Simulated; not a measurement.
`[BH2][AlH][CH2][SiH3]` → Al• + B• + C• + 8 H• + Si•  (atomization)

Program: an electronic-structure code. Geometries: PBE0-D4/def2-TZVP. ΔE: electronic, gas phase. CCSD(T)/CBS is the MP2 limit (def2-TZVPP, def2-QZVPP) plus CCSD(T) − MP2 in def2-TZVPP, frozen cores. This one scheme is used for every species, atoms too. Functionals use def2-TZVPP. No spin–orbit coupling; open shells (•) take unrestricted orbitals. Spin–orbit coupling would lower the free atoms: a little for Al, B, C, Si. One conformer a species, not always the lowest.

(1) What is ΔE at CCSD(T)/CBS? (An estimate is asked.)

(2) What do these levels give: LDA (SPW92), B97M-V, PBE0-D4, r2SCANh-D4, BHLYP-D4, CAM-B3LYP-D4, ωB97X-V, revPBE, PBE0, CCSD/def2-TZVPP, CCSD(T)/def2-TZVPP, CCSD/CBS(def2)? (Estimate.)

Largest T1 diagnostic among the species: 0.018.

Results:

(1) The program gave: +38.75 eV.

(2) Computed: LDA (SPW92) 42.74, B97M-V 39.15, PBE0-D4 38.56, r2SCANh-D4 38.82, BHLYP-D4 38.46, CAM-B3LYP-D4 38.98, ωB97X-V 39.03, revPBE 37.40, PBE0 38.37, CCSD/def2-TZVPP 37.58, CCSD(T)/def2-TZVPP 37.91, CCSD/CBS(def2) 38.42 eV.

In def2-TZVPP, CCSD(T) changes the Hartree–Fock value by +7.73 eV (the triples alone add +0.32 eV) and MP2 changes it by +7.67 eV; breaking electron pairs costs correlation energy, which Hartree–Fock lacks. From BLYP to BHLYP (50 % exact exchange), in def2-TZVPP and without D4, ΔE moves by +0.31 eV.

For atomizations the MP2-based limit and the directly extrapolated one differ by several kJ/mol either way, and by 10 to 25 for some Ge, Se and Sn compounds, so smaller differences from it don't rank the levels.

Wall-clock times of runs on species here (12 atoms): PBE0-D4/def2-TZVPP single point, 4.3 s; CAM-B3LYP-D4/def2-TZVPP single point, 5.5 s; r2SCANh-D4/def2-TZVPP single point, 7.5 s; B97M-V/def2-TZVPP single point, 15 s; MP2/def2-QZVPP single point, 33 s; CCSD(T)/def2-TZVPP single point, 9.5 min. They ran on 2 threads of Arm Neoverse V2. The hosts were shared with other jobs. The program was a development build.
